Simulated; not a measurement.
Relaxation of C₂H₁₀BN (14 atoms, charge 0, multiplicity 1), to a largest force component of 0.03 eV/Å in at most 50 steps.

Method: RKS PBE-D4/6-31G*.

```xyz
14
Properties=species:S:1:pos:R:3:forces:R:3
B 0.058 -0.655 -0.457 0.03 0.29 0.07
N -0.031 0.028 2.196 0.00 -0.56 -0.42
H -0.923 0.170 2.682 -0.01 0.00 0.02
H 0.715 0.181 2.882 0.01 -0.01 -0.01
C 1.391 0.009 -0.976 -0.06 0.08 0.02
H 1.911 -0.678 -1.673 -0.02 -0.05 -0.01
H 1.239 0.966 -1.505 0.05 0.02 0.01
H 2.099 0.173 -0.143 -0.01 0.01 -0.02
C -1.367 -0.153 -0.903 0.01 0.02 -0.03
H -2.224 -0.736 -0.528 0.00 0.00 0.01
H -1.502 0.902 -0.599 0.01 0.01 0.00
H -1.418 -0.142 -2.011 -0.02 -0.01 0.00
H 0.162 -1.664 0.192 0.04 -0.40 -0.06
H 0.003 -0.977 1.924 -0.02 0.60 0.42
```

Problem. Where does it end, and by what steps?

Solution. It converged. The force dipped under the threshold on the way, but the program's further checks kept it going. After 19 steps the energy has fallen by 0.984 eV; H3 moved furthest, 1.41 Å. Joined: B1–N2 (2.74 → 1.68 Å).

```
step  energy less start (eV)  largest force component (eV/Å)  accepted
   0                  0.0000                           0.602       yes
   1                 -0.0646                           0.971       yes
   2                 -0.1173                           1.756       yes
   3                 -0.2704                           0.929       yes
   4                 -0.5246                           1.025       yes
   5                 -0.7730                           0.685       yes
   6                 -0.8194                           1.114       yes
   7                 -0.8941                           0.243       yes
   8                 -0.9280                           0.154       yes
   9                 -0.9173                           0.923        no
  10                 -0.9465                           0.106       yes
  11                 -0.9601                           0.177       yes
  12                 -0.9755                           0.343       yes
  13                 -0.9833                           0.055       yes
  14                 -0.9812                           0.277        no
  15                 -0.9833                           0.140        no
  16                 -0.9840                           0.021       yes
  17                 -0.9843                           0.036       yes
  18                 -0.9843                           0.033        no
  19                 -0.9844                           0.001       yes
```

```xyz
14
Properties=species:S:1:pos:R:3
B 0.091 -0.656 -0.031
N -0.010 -0.199 1.580
H -0.186 0.812 1.664
H 0.864 -0.405 2.082
C 1.345 0.176 -0.634
H 1.499 -0.097 -1.694
H 1.192 1.276 -0.623
H 2.310 -0.024 -0.126
C -1.352 -0.293 -0.671
H -2.207 -0.808 -0.187
H -1.580 0.795 -0.660
H -1.378 -0.597 -1.733
H 0.300 -1.865 0.055
H -0.775 -0.690 2.059
```

Whether the end is a true minimum wasn't checked by a vibrational analysis.

Time of the run: 63 s on 1 thread of Arm Neoverse V1 (shared host), peak memory 0.14 GiB.
